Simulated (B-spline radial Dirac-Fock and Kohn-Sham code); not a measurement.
**X-ray scattering factor of K¹⁷⁺**

System: K¹⁷⁺, 1s2.

The run's input, task.json:

```json
{"items": [{
  "Z": 19,
  "q": 17,
  "cfg": [[1, 0, 2]],
  "A": 39,
  "rrms": 3.4349,
  "do": ["scatter"],
  "s": [0.0, 0.08, 0.1, 0.12, 0.14, 0.18, 0.22, 0.26, 0.32, 0.39, 0.48, 0.58, 0.71, 0.86, 1.05, 1.28, 1.56, 1.9, 2.32, 2.83, 3.45, 4.2, 5.12],
  "pz": [0, 0.1, 0.2, 0.3, 0.4, 0.5, 0.6, 0.8, 1.0, 1.2, 1.4, 1.6, 1.8, 2.0, 2.5, 3.0, 4.0, 5.0, 7.0, 10.0, 15.0, 20.0, 30.0, 40.0, 60.0, 100.0],
  "hv_scatter": [1000, 5000, 10000, 20000, 50000, 100000, 200000, 500000]
}]}
```

Run with: `python xray_run.py task.json out`

These are calculated numbers from a radial atomic solver; the model is relativistic Hartree-Fock (Dirac-Fock) wave functions, averaged over the configuration. f₀ is the Fourier transform of the spherical electron density, S the Waller-Hartree incoherent function, and s = sin θ/λ.

| s (Å⁻¹) | f₀ | S |
| --- | --- | --- |
| 0 | 2.000 | 0.000 |
| 0.08 | 1.999 | 0.002 |
| 0.1 | 1.999 | 0.003 |
| 0.12 | 1.998 | 0.004 |
| 0.14 | 1.998 | 0.005 |
| 0.18 | 1.996 | 0.008 |
| 0.22 | 1.994 | 0.012 |
| 0.26 | 1.991 | 0.017 |
| 0.32 | 1.987 | 0.026 |
| 0.39 | 1.981 | 0.038 |
| 0.48 | 1.971 | 0.057 |
| 0.58 | 1.958 | 0.083 |
| 0.71 | 1.938 | 0.122 |
| 0.86 | 1.910 | 0.176 |
| 1.05 | 1.868 | 0.256 |
| 1.28 | 1.808 | 0.365 |
| 1.56 | 1.725 | 0.512 |
| 1.9 | 1.612 | 0.701 |
| 2.32 | 1.462 | 0.931 |
| 2.83 | 1.276 | 1.186 |
| 3.45 | 1.059 | 1.439 |
| 4.2 | 0.829 | 1.656 |
| 5.12 | 0.604 | 1.817 |

f₀ starts at the number of electrons, 2, and has fallen to half at s ≈ 3.64 Å⁻¹. The sum of ⟨r²⟩ over the electrons is 0.01715 bohr².
